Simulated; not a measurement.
W4+, 70 electrons, occupied as [Xe] 4f14 5d2. Calculated with a radial shooting solver on a logarithmic mesh with Libxc functionals: scalar-relativistic Kohn-Sham, r2SCAN, spin-unpolarised, spherical densities, finite nucleus; meta-GGA in the generalised Kohn-Sham scheme; Fermi nuclear charge, rms radius 5.3658 fm.

Local quantities along the radius. ELF = 1/(1 + alpha^2) is the electron localisation function; alpha = (tau - tau_W)/tau_unif compares the Pauli kinetic energy density with that of the uniform gas. tau is taken from the large components.

```
   r/bohr * ELF (the largest magnitude, 0.999, reaches the edge; | marks zero)
0.0009054 |                                                      *
 0.001198 |                                                      *
 0.001598 |                                                      *
 0.002131 |                                                      *
  0.00282 |                                                      *
 0.003761 |                                                      *
 0.005016 |                                                      *
 0.006637 |                                                      *
 0.008852 |                                                     *
  0.01181 |                                                  *
  0.01575 |                                        *
  0.02083 |                        *
  0.02779 |                 *
  0.03706 |                           *
  0.04904 |                                       *
  0.06541 |                                     *
  0.08724 |                      *
   0.1154 |                     *
    0.154 |                                     *
   0.2053 |                                  *
   0.2717 |              *
   0.3624 |                             *
   0.4833 |                                      *
   0.6395 |                          *
   0.8529 |                  *
    1.138 |                              *
    1.505 |                              *
    2.007 |           *
    2.677 | *
    3.543 *
    4.725 *
```

On this mesh the ELF has minima near r = 0.028, 0.100, 0.27, 0.85 bohr, which separate the shells, and maxima near 0.057 (0.74), 0.18 (0.72), 0.48 (0.71), 1.3 (0.61).

Cost: the run behind this needed 0.17 s on one thread (processor not recorded).
